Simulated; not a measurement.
Results of a calculation; reference values are marked as such.
Species: Br4+. Configuration: [Ar] 3d10 4s2 4p1.

Level of theory: Dirac Kohn-Sham, LDA (Slater exchange, Perdew-Zunger correlation), spin-unpolarised, spherical densities, finite nucleus; open shells are shared between the two j in proportion to 2j + 1; Fermi nuclear charge, rms radius 4.1629 fm (a radial shooting solver on a logarithmic mesh with Libxc functionals).

Energy parts (eV):
| part | energy |
|---|---|
| total | -70722.365 |
| kinetic | 72500.218 |
| electron-nucleus | -169243.671 |
| Hartree | 28395.226 |
| exchange-correlation | -2374.138 |

Orbitals (lengths in bohr, moments of r in powers of bohr; r(90%) holds 90 % of the orbital's charge):
| orbital | occ. | eigenvalue (eV) | <r> | <1/r> | r(90%) |
|---|---|---|---|---|---|
| 1s1/2 | 2 | -13346.77 | 0.04280 | 35.61 | 0.0765 |
| 2s1/2 | 2 | -1784.450 | 0.1895 | 7.944 | 0.293 |
| 2p1/2 | 2 | -1614.017 | 0.1628 | 7.919 | 0.267 |
| 2p3/2 | 4 | -1566.588 | 0.1667 | 7.659 | 0.272 |
| 3s1/2 | 2 | -291.1813 | 0.5518 | 2.605 | 0.822 |
| 3p1/2 | 2 | -231.8401 | 0.5566 | 2.492 | 0.851 |
| 3p3/2 | 4 | -224.9724 | 0.5671 | 2.429 | 0.866 |
| 3d3/2 | 4 | -121.5086 | 0.5833 | 2.174 | 0.960 |
| 3d5/2 | 6 | -120.4100 | 0.5872 | 2.158 | 0.966 |
| 4s1/2 | 2 | -67.6945 | 1.503 | 0.8910 | 2.18 |
| 4p1/2 | 0.333333 | -53.2277 | 1.669 | 0.7926 | 2.45 |
| 4p3/2 | 0.666667 | -52.3893 | 1.693 | 0.7797 | 2.48 |

The highest occupied level is 4p3/2 at -52.389 eV. Summed over all electrons, <r^2> = 15.77 bohr^2, which gives a Langevin (diamagnetic) susceptibility term of -12.5 x 10^-6 cm^3/mol. The density falls to 0.001 e/bohr^3 at r = 3.03 bohr. The electron density at the nucleus is 4.418e+04 e/bohr^3. For comparison, the ionisation energy in NIST's Atomic Spectra Database is 59.60 eV (measured). In exact Kohn-Sham theory the highest level is minus the ionisation energy, but local and semilocal functionals leave it too shallow, through self-interaction and a potential that decays too fast; potentials with the right tail come closer.

Beside tabulated values, note that spin-unpolarised runs miss the spin-polarisation part of the exchange energy of open shells.

Time and hardware: the run behind this took 0.12 s on one thread (processor not recorded).
